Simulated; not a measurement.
Spin states of ZrC, started linear. Each multiplicity (1, 3, 5) was relaxed separately from this start (or a copy with other small noise):

```xyz
2

Zr    -0.0118     0.0146    -1.2759
C      0.0118    -0.0146     1.2759
```

Charge 0. Energies are electronic, without zero-point terms. Only these multiplicities were tried. The multiplicity alone is fixed; the spatial state is the one that the search reached.

Results with CAM-B3LYP/def2-TZVP with def2 ECPs (unrestricted):

```json
[
 {"state": "broken-symmetry M_S = 0 state", "ΔE (kcal/mol)": "1.6", "<S²>": "0.96", "point group": "C∞v", "bonding": "same bonds", "Hessian": "minimum"},
 {"state": "triplet", "ΔE (kcal/mol)": "0.0", "<S²>": "2.01", "point group": "C∞v", "bonding": "same bonds", "Hessian": "minimum"},
 {"state": "quintet", "ΔE (kcal/mol)": "20.4", "<S²>": "6.01", "point group": "C∞v", "bonding": "same bonds", "Hessian": "minimum"}
]
```

- broken-symmetry M_S = 0 state: Bonds (Å): Zr1–C2 1.769.
- triplet: Bond lengths (Å): Zr1–C2 1.782.
- quintet: Bonds (Å): Zr1–C2 1.931.

Spin–orbit coupling is left out, which matters for heavy atoms.
broken-symmetry M_S = 0 state: With <S²> = 0.96, this M_S = 0 solution mixes singlet and triplet and is not a pure singlet.
